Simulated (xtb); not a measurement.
HCu, charge +1, doublet, geometry from GFN2-xTB (such geometries of metal compounds can be far from the true shape) (the multiplicity is a formal guess).

Input for xtb:
```
$ xtb mol.xyz --gfn 2 --chrg 1 --uhf 1 --json

# file mol.xyz
2

Cu    -0.00000000    -0.00000000    -0.04926702
H      0.00000000     0.00000000     1.42874357
```

Question: Predict the partial charges in atom order from GFN2-xTB (xtb).

Answer: Cu1 0.89, H2 0.11

Question: Predict the total energy from GFN2-xTB.

Answer: -3.853177 Ha
